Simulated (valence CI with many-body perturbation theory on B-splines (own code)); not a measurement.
Values are calculated unless marked as measured or tabulated.
## Ladder of approximations for Ac LVI

Method: configuration interaction combined with many-body perturbation theory (CI+MBPT): six valence electrons over a frozen Dirac-Fock core [Ar] 3d10, radial functions for each j: 9 s, 9 p, 8 d, 6 f, 3 g, 1 h, with the one-electron correlation potential Σ1 (screened to all orders), the two-electron term Σ2, the three-electron term Σ3, Breit, model QED; selected single and double excitations, second order for the rest, scaled by the run's own slope (own B-spline code, finite nucleus).

The last digits are not significant, and no measured levels were compared; by estimate large intervals hold to a few tenths of a per cent, small ones and those within an open d or f shell to about a per cent. Among the levels kept, up to 630 cm⁻¹ of a level comes from second order outside the variational space, and about a tenth of that is noise between levels of different J, which matters for small intervals.

Each rung adds one term. CI alone is the Dirac-Coulomb CI over the frozen core; QED comes last and gives the full result, which names the levels. Energies are above (4s^2 4p1/2^2 4p3/2^2) J=2 on the same rung, in × 10³ cm⁻¹.

Levels are named by their leading jj configuration (3d3/2^4 stands for four electrons in 3d with j = 3/2), which in mixed levels can hold well under half, so a name can repeat and another be missing. Letters in brackets count levels of one name in rising energy.

```
                             Level  CI alone     Σ1     Σ2     Σ3   Breit     QED    Full
        (4s^2 4p1/2^2 4p3/2^2) J=0     94.43  +0.01  -0.93  -0.35   +0.71   -0.05   93.82
    (4s^2 4p1/2^2 4p3/2 4d3/2) J=2    1692.8  -2.59  -2.19  +0.49   -3.73   -4.87  1679.9
    (4s^2 4p1/2^2 4p3/2 4d3/2) J=0    1723.7  -2.58  -2.47  +0.47   -2.66   -4.90  1711.5
    (4s^2 4p1/2^2 4p3/2 4d3/2) J=1    1732.6  -2.57  -3.07  +0.40   -3.57   -4.93  1718.9
    (4s^2 4p1/2^2 4p3/2 4d3/2) J=3    1737.2  -2.57  -2.45  +0.31   -4.59   -4.85  1723.0
          (4s^2 4p1/2 4p3/2^3) J=1    2053.1  +3.47  +3.61  +0.11  -21.83   +1.33  2039.8
          (4s^2 4p1/2 4p3/2^3) J=2    2099.9  +3.47  +2.86  -0.07  -22.39   +1.36  2085.2
    (4s^2 4p1/2^2 4p3/2 4d5/2) J=4    2142.8  -1.24  -2.59  +0.52  -12.37   -3.81  2123.3
    (4s^2 4p1/2^2 4p3/2 4d5/2) J=2    2185.2  -1.20  -4.51  +0.45  -11.73   -3.99  2164.2
    (4s^2 4p1/2^2 4p3/2 4d5/2) J=3    2299.2  -1.23  -8.95  -0.16  -12.08   -3.85  2272.9
    (4s^2 4p1/2^2 4p3/2 4d5/2) J=1    2338.7  -1.20  -7.53  -0.39  -10.95   -3.87  2314.7
          (4s 4p1/2^2 4p3/2^3) J=2    3232.4  +2.06  +0.32  +0.64   -6.79  -18.22  3210.5
          (4s 4p1/2^2 4p3/2^3) J=1    3367.5  +2.01  -3.00  +0.45   -7.64  -17.26  3342.1
        (4s^2 4p1/2^2 4d3/2^2) J=2    3419.1  -5.16  -4.85  +0.89   -7.41   -9.79  3392.8
        (4s^2 4p1/2^2 4d3/2^2) J=0    3516.8  -5.12  -6.00  +0.48   -6.25   -9.78  3490.1
(4s^2 4p1/2 4p3/2^2 4d3/2) J=2 [a]    3697.9  +0.87  +1.42  +0.88  -26.01   -3.45  3671.6
(4s^2 4p1/2 4p3/2^2 4d3/2) J=1 [a]    3698.9  +0.90  +1.16  +0.87  -25.55   -3.81  3672.5
    (4s^2 4p1/2 4p3/2^2 4d3/2) J=0    3705.5  +0.88  +1.35  +0.89  -26.00   -3.58  3679.0
(4s^2 4p1/2 4p3/2^2 4d3/2) J=3 [a]    3740.6  +0.89  +0.99  +0.69  -27.14   -3.43  3712.6
```

The middle columns are the shifts that each term adds.

**Question.** How does the ionisation energy move along the ladder, and which term matters most?

**Answer.** CI alone 3413.3, + Σ1 3414.9, + Σ2 3415.5, + Σ3 3414.9, + Breit 3412.0, + QED 3411.6 eV. The largest step is Breit, -3.0 eV. NIST lists 3409 ± 5 eV (theoretical).

The calculation behind this needed 15 min of wall time on one thread of Intel Xeon at 2.3 GHz. The host was shared with other jobs, which can slow a run.
